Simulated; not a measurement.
Values are calculated unless marked as measured or tabulated.
Species: Ac I. Configuration: [Rn] 6d2 7s1 (not the ground configuration). Level of theory: scalar-relativistic Kohn-Sham, r2SCAN, spin-unpolarised, spherical densities, finite nucleus; meta-GGA in the generalised Kohn-Sham scheme; Fermi nuclear charge, rms radius 5.6697 fm (a radial shooting solver on a logarithmic mesh with Libxc functionals).

Unscreened Slater integrals over Kohn-Sham orbitals (cm^-1).

integral,value
"F0(6d,6d)",53786
"F2(6d,6d)",26782
"F4(6d,6d)",17280
"F0(6d,7s)",47438
"G2(6d,7s)",19373
"F0(6d,6p)",66937
"F2(6d,6p)",28007
"G1(6d,6p)",28114
"G3(6d,6p)",17445
"F0(6d,6s)",69203
"G2(6d,6s)",12885
"F0(7s,7s)",43880
"F0(7s,6p)",54360
"G1(7s,6p)",4828.8
"F0(7s,6s)",55484
"G0(7s,6s)",2058.3
"F0(6p,6p)",99511
"F2(6p,6p)",54252
"F0(6p,6s)",108720
"G1(6p,6s)",68123
"F0(6s,6s)",122300

Derived for the open shells (J is the average intra-shell exchange parameter used in DFT+U). 6d: Racah B = F2/49 - 5 F4/441 = 350.7 cm^-1, C = 35 F4/441 = 1371 cm^-1, C/B = 3.91, F4/F2 = 0.645, J = (F2 + F4)/14 = 3147 cm^-1.

Timing: the calculation behind this took 0.19 s of wall time on one thread (processor not recorded).
